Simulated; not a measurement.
Results of a calculation; reference values are marked as such.
Problem. Ds, 110 electrons, occupied as [Rn] 5f14 6d10 (a chosen configuration; the ground configuration is not known). Level of theory: scalar-relativistic Kohn-Sham, B86b exchange with PBE correlation, spin-polarised, spherical densities, finite nucleus; Fermi nuclear charge, rms radius 6.05 fm (estimated from 0.836 A^(1/3) + 0.57 fm) (a radial shooting solver on a logarithmic mesh with Libxc functionals). Some entries of the table are withheld. Estimate them.

orbital  occ.  eigenvalue (hartree)  <r^2> (bohr^2)  r(max) (bohr)
1s          2             -6722.551       0.0001500       0.005536
2s          2             -1356.018        0.002185        0.03555
2p          6             -1032.207        0.002232            (1)
3s          2             -361.3004         0.01418         0.1026
3p          6             -274.6624         0.01679         0.1106
3d         10                   (2)             (3)        0.09151
4s          2             -101.8379         0.06345         0.2274
4p          6             -73.78091         0.07952         0.2531
4d         10             -52.94135         0.08578         0.2558
4f         14             -33.29688         0.07802            (4)
5s          2             -25.65909          0.2469         0.4546
5p          6                   (5)          0.3294         0.5186
5d         10              -8.87682          0.4264         0.5714
6s          2              -4.28618           1.060         0.9109
5f         14              -1.99590          0.6614            (6)
6p          6              -1.88986           1.705          1.110
6d         10              -0.18024           4.753          1.504

Solution. 
(1) 2p r(max) (bohr): 0.03264
(2) 3d eigenvalue (hartree): -219.9281
(3) 3d <r^2> (bohr^2): 0.01431
(4) 4f r(max) (bohr): 0.2160
(5) 5p eigenvalue (hartree): -16.38580
(6) 5f r(max) (bohr): 0.6394

Cost: the calculation behind this took 0.41 s (wall time) on one thread (processor not recorded).
